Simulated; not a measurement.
One change: `CN[SiH](C)N` becomes `C[SiH](N)[SeH]`.

PBE0-D4/def2-TZVP geometries, multiplicity 1. Each molecule was computed in one conformer, which needn't be the lowest.

Scalar relativity is left out up to krypton.

```
                                          property  `CN[SiH](C)N`
  size of the dipole moment (B3LYP/def2-TZVPP) / D           0.44
size of the dipole moment (ωB97M-V/def2-TZVPP) / D           0.45
               HOMO energy (B3LYP/def2-TZVPP) / eV          -6.28
              HOMO–LUMO gap (PBE0/def2-TZVPP) / eV           7.50
                 HOMO energy (PBE/def2-TZVPP) / eV          -5.14
               HOMO–LUMO gap (PBE/def2-TZVPP) / eV           5.33
```

Give the same properties after the change, and the shifts. (An estimate is asked.)

The calculation gave: 
```tsv
property	`C[SiH](N)[SeH]`	shift
size of the dipole moment (B3LYP/def2-TZVPP) / D	2.04	1.60
size of the dipole moment (ωB97M-V/def2-TZVPP) / D	2.08	1.63
HOMO energy (B3LYP/def2-TZVPP) / eV	-6.52	-0.24
HOMO–LUMO gap (PBE0/def2-TZVPP) / eV	7.04	-0.46
HOMO energy (PBE/def2-TZVPP) / eV	-5.61	-0.47
HOMO–LUMO gap (PBE/def2-TZVPP) / eV	5.02	-0.31
```

With PBE0 the HOMO falls by 0.26 eV and the LUMO falls by 0.72 eV, so the gap narrows by about 0.46 eV. PBE moves the HOMO by -0.47 eV and ωB97M-V by -0.07 eV. Dipoles are sizes alone; their direction can turn.

B3LYP here is the variant with VWN-RPA as its local correlation; programs differ in this.

Spin–orbit coupling is left out; it splits and shifts lone-pair levels of the heavy atoms by tenths of an eV.

Positive LUMOs are unbound, so they and the gaps depend on the basis.

Wall-clock times of runs on species here (11 to 15 atoms): PBE0-D4/def2-TZVPP single point (2 runs), 3.1 to 3.7 s each; wB97M-V/def2-TZVPP single point (2 runs), 11 to 13 s each; PBE0-D4/def2-TZVP relaxation (2 runs), 32 to 35 s each. They ran on 4 threads of Arm Neoverse V2. The hosts were shared, so the times are rough. The program was a development build.
